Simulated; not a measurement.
FGa, charge +1, doublet, geometry from GFN2-xTB (such geometries of metal compounds can be far from the true shape) (a state made from the parent by changing its charge; the spin is typed, not shown lowest).

The program was given this input:
Input:
```yaml
crystal:
  periodic: [false, false, false]
  atoms:
    - {symbol: Ga, position_ang: [-0.00000000, -0.00000000, -0.41893312]}
    - {symbol: F, position_ang: [0.00000000, 0.00000000, 1.44299185]}
basis:
  gaussian:
    orbitals: 3-21G.json
hamiltonian:
  xc: b3lyp
total_charge: 1
magnetization: {spin_polarized: true, initial_magnetization: 1}
```
The basis file holds 3-21G in the JSON format of the Basis Set Exchange.

Problem. What does this run give for the total energy, <S^2>, number of basis functions?

Solution. 
The total energy is -2014.4376 Eh and the <S^2> comes out as 0.756. The number of basis functions is 32.
